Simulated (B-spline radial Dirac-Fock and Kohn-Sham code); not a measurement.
The N5-O23O23 Auger spectrum of Sg

System: the free seaborgium atom, [Rn] 5f14 6d5 7s1 (not the ground configuration).

Method: Dirac-Fock energy differences between relaxed states, corrected for Breit and QED terms. Computed with a radial finite-basis atomic code. The two-hole levels come from diagonalising the Coulomb interaction among the jj configurations; intensities are independent-particle Coulomb rates. Kinetic energies are from the vacuum level. Correlation and solid-state effects are left out. Open outer shells are spectators and are not coupled to the holes.

| kinetic energy (eV) | J | leading jj holes (weight) | leading LS term (weight) |
| --- | --- | --- | --- |
| 212.0 | 0 | O2O2 (1.00) | ³P0 (0.65) |
| 356.6 | 2 | O2O3 (1.00) | ¹D2 (0.68) |
| 360.0 | 1 | O2O3 (1.00) | ³P1 (1.00) |
| 494.8 | 0 | O3O3 (1.00) | ¹S0 (0.65) |
| 501.7 | 2 | O3O3 (1.00) | ³P2 (0.68) |

The intensity is shared as follows: 356.6 eV 67.0 %, 501.7 eV 17.7 %, 212.0 eV 9.6 %, 360.0 eV 3.3 %, 494.8 eV 2.4 %.

The strongest line, by its leading LS label ¹D2, lies at 356.6 eV. The mean weight of the leading component is 1.00 in jj and 0.73 in LS coupling, so jj labels describe these levels better.
